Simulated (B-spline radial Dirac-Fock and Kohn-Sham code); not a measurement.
The computed values come from a B-spline atomic structure program: Dirac-Fock ΔSCF + Breit + QED. Free atoms and ions in their tabulated ground configurations, energies from the vacuum level.

Question: Order these levels by binding energy, lowest first.
A. Fm⁵⁺ 4f7/2
B. P⁷⁺ 2s
C. Kr⁴⁺ 3p1/2
D. Se⁶⁺ 3p1/2
E. Pu 5p1/2
F. At⁷⁺ 4d5/2

Answer: D (269.6 eV), C (284.6 eV), E (289.2 eV), B (361.4 eV), F (601.1 eV), A (651.9 eV).

Question: Order these levels by binding energy, lowest first.
A. W²⁺ 4f5/2
B. Ce⁵⁺ 5p
C. Fr⁺ 6s
D. Rh⁴⁺ 4d
E. Lr³⁺ 6p1/2
F. Nd⁴⁺ 5s

Answer: C (40.74 eV), A (58.29 eV), D (61.12 eV), E (76.61 eV), B (79.05 eV), F (93.17 eV).
